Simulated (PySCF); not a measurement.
**What settings do to a single point of [La(CO)2]3+**

The sound run of [La(CO)2]3+ (singlet) uses PySCF 2.14.0, RKS BP86, La lcecp-1-SVP with ECP46, C def2-SVP, O def2-SVP; non-relativistic Hamiltonian with scalar-relativistic core potentials where named; density fitting; no spin-orbit coupling, grid (50, 194), threshold 1e-8 Eh and 55 cycles, at the relaxed geometry:

```xyz
5

La    0.0088    1.2287    0.0000
C    -0.0016   -0.2184    2.3613
O    -0.0057   -0.7953    3.3302
C    -0.0016   -0.2184   -2.3613
O    -0.0057   -0.7953   -3.3302
```

There La1 has a Mulliken charge of 2.41 e and the dipole about the centre of mass is 2.38 D. Each run below changes one thing and starts from free metal ions and neutral atoms unless it says otherwise; with 55 cycles, smearing, a level shift and second-order steps follow where DIIS fails, and their cycles count. Energy shifts count from the sound run. On f atoms grids over 110 angular points are at least (60, 302).

```
                                          change  outcome  cycles  energy shift (eV)  largest force component (eV/Å)  charge on La1 (e)  dipole about the centre of mass (D)
charge changed by +5, spin kept, limit 83 cycles  refused       –                  –                               –                  –                                    –
```

(1) One further run converged with energy shift (eV) 0.82, largest force component (eV/Å) 2.51, charge on La1 (e) 1.99, dipole about the centre of mass (D) 0.66. Which change was it?
A. grid (10, 14)
B. all coordinates × 1.05
C. start from a density of up to 30 smeared cycles (not counted)

(2) And the other changes listed?

Unsound on purpose, so not properties of the compound: grid (10, 14).

Forces carry noise of the integration grid, about 0.01 to 0.03 eV/Å.

No frequency check is given that shows the relaxed geometry to be a minimum, and it was reached by following one of several unstable modes of a saddle point.

Answers

(1) A.

(2) 
```csv
change,outcome,cycles,energy shift (eV),largest force component (eV/Å),charge on La1 (e),dipole about the centre of mass (D)
all coordinates × 1.05,converged,11,0.43,5.06,2.45,2.77
start from a density of up to 30 smeared cycles (not counted),converged,7,0.0000,0.01,2.41,2.38
```

Timing: 6 of the runs behind this (PySCF; inputs of 5 atoms) needed 2.9 to 49 s of wall time each (median 6.5 s), on 2 threads of Arm Neoverse V1. The hosts were shared with other jobs, which can slow a run.
